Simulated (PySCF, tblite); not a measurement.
Isomers of C4H9Si (doublet state), one GFN2-xTB conformer each. Single-point energies are computed at B3LYP/pcH-1 (PySCF, gas phase, no added dispersion term), electronic only. GFN2-xTB treats the open shell by occupation alone, and not every SCF solution was tested for stability.

```csv
SMILES,GFN2-xTB relative energy (kcal/mol)
CC[C@@H]1[CH][SiH2]1,24.7
C=C[Si](C)C,16.3
[SiH3][C]1CCC1,0.0
C=C(C)[SiH]C,8.1
[CH2]C(=C)C[SiH3],3.1
```

Conformers: `[CH3:1][CH2:2][C@@H:3]1[CH:4][SiH2:5]1` (doublet state) with C1–C2–C3–C4 -90°; `[CH2:1]=[CH:2][Si:3]([CH3:4])[CH3:5]` (doublet state) with C1–C2–Si3–C4 21°; `[CH2:1]=[C:2]([CH3:3])[SiH:4][CH3:5]` (doublet state) with C1–C2–Si4–C5 -17°; `[CH2:1][C:2](=[CH2:3])[CH2:4][SiH3:5]` (doublet state) with H–C1–C2–C3 -1° and 180°, C1–C2–C4–Si5 90°.

**Question.** What does B3LYP/pcH-1 give for the same structures?

**Answer.** 
```
              SMILES  B3LYP/pcH-1 E (Eh)  B3LYP/pcH-1 (kcal/mol)  GFN2-xTB (kcal/mol)  point group
         C=C[Si](C)C          -447.32106                     0.0                 16.3           C1
        C=C(C)[SiH]C          -447.30881                     7.7                  8.1           C1
   [CH2]C(=C)C[SiH3]          -447.29890                    13.9                  3.1           Cs
      [SiH3][C]1CCC1          -447.27327                    30.0                  0.0      near Cs
CC[C@@H]1[CH][SiH2]1          -447.24767                    46.1                 24.7           C1
```

GFN2-xTB puts [SiH3][C]1CCC1 lowest instead; measured from each level's own lowest isomer, the values differ by up to 30.0 kcal/mol ([SiH3][C]1CCC1: 0.0 against 30.0). As drawn, the highest has a three-membered ring, which the lowest lacks.

**Question.** What happens when harmonic zero-point energies from GFN2-xTB frequencies are added?

**Answer.** 
```tsv
SMILES	ZPE (kcal/mol)	electronic (kcal/mol)	with ZPE (kcal/mol)
C=C[Si](C)C	71.7	0.0	0.0
C=C(C)[SiH]C	70.9	7.7	6.8
[CH2]C(=C)C[SiH3]	66.9	13.9	9.1
[SiH3][C]1CCC1	68.5	30.0	26.8
CC[C@@H]1[CH][SiH2]1	69.8	46.1	44.2
```

The zero-point energies span 4.8 kcal/mol. The order is unchanged.

Wall-clock times with 14 atoms in the input: PySCF (5 runs), 31 to 76 s each. They ran on one thread of various AMD EPYC and Arm Neoverse processors. The hosts were shared, so the times are rough.
